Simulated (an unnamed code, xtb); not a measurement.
## Isomers of C2H7BMg in order of energy

4 gas-phase structures of C2H7BMg, found in a search over its isomers (lower ones may exist). Each was relaxed with GFN2-xTB; where two conformers were screened, the lower at r2SCAN-D4/def2-SVP is listed:

A. `C[B](C)[MgH]`, a singlet
B. a singlet given by its coordinates
C. a singlet given by its coordinates
D. `CC[BH][MgH]`, a singlet

C (Å):

```xyz
11

C    -1.3878   -0.9543    1.2736
C     0.7933   -0.2157   -0.0837
B    -0.3629   -1.1353    0.0514
Mg   -0.9458    0.9311   -0.6594
H    -2.4235   -0.8423    0.9089
H    -1.1512   -0.0796    1.8997
H    -0.5627   -2.0167   -0.7237
H    -1.3957   -1.8248    1.9307
H     1.5996   -0.4140   -0.7866
H     1.1486    0.3550    0.7815
H    -2.0045    2.1667   -0.7344
```

Close contacts (Å): C1–B3 1.61, C1–Mg4 2.74, C2–B3 1.48, C2–Mg4 2.16, B3–Mg4 2.26, C1–H5 1.10, C1–H6 1.10, C1–H8 1.09, C2–H9 1.09, C2–H10 1.10, B3–H7 1.19, Mg4–H11 1.63.

B (Å):

| atom | x (Å) | y (Å) | z (Å) |
| --- | --- | --- | --- |
| C | 1.4594 | 1.7660 | -2.1997 |
| C | 1.0045 | 0.6582 | -1.2771 |
| B | -0.3498 | 0.5788 | -0.6817 |
| Mg | -0.2896 | -0.4236 | -2.6681 |
| H | 2.0997 | 1.3931 | -3.0148 |
| H | 0.5963 | 2.2808 | -2.6436 |
| H | 2.0437 | 2.5081 | -1.6481 |
| H | 1.8548 | 0.1273 | -0.8399 |
| H | -1.1929 | 1.3655 | -1.0289 |
| H | -0.5771 | -0.1765 | 0.2070 |
| H | -0.5440 | -0.6013 | -4.2733 |

Close contacts (Å): C1–C2 1.51, C2–B3 1.48, C2–Mg4 2.19, B3–Mg4 2.23, C1–H5 1.10, C1–H6 1.10, C1–H7 1.09, C2–H8 1.09, B3–H9 1.20, B3–H10 1.19, Mg4–H11 1.63.

Task: Make a reasoned guess at their ranking by r2SCAN-D4/def2-SVP single-point energy.

Result: Calculated order at r2SCAN-D4/def2-SVP: C (0.0), B (11.7), A (21.3), D (35.1) kcal/mol.

Energies above the lowest of each column, in kcal/mol:

```
structure  GFN2-xTB  HF/STO-3G  r2SCAN-D4/def2-SVP
        C       1.6        0.0                 0.0
        B       0.0       11.4                11.7
        A      24.3       23.0                21.3
        D      21.6       36.9                35.1
```

r2SCAN-D4/def2-SVP puts C lowest; GFN2-xTB picks B. Some further structures that were screened fall inside this span and aren't listed. Flexible structures stand in one conformer each, not always the lowest. No reliable frequencies are at hand for these structures.

Over these structures GFN2-xTB departs from r2SCAN-D4/def2-SVP by 7.5 kcal/mol on average once a common shift is removed. The r2SCAN-D4/def2-SVP energy: about 1.9 s on a shared host (unnamed code).

Hardware for the timed runs behind this: 2 threads of Arm Neoverse V1. The machines were shared, and the unnamed code was a development build.
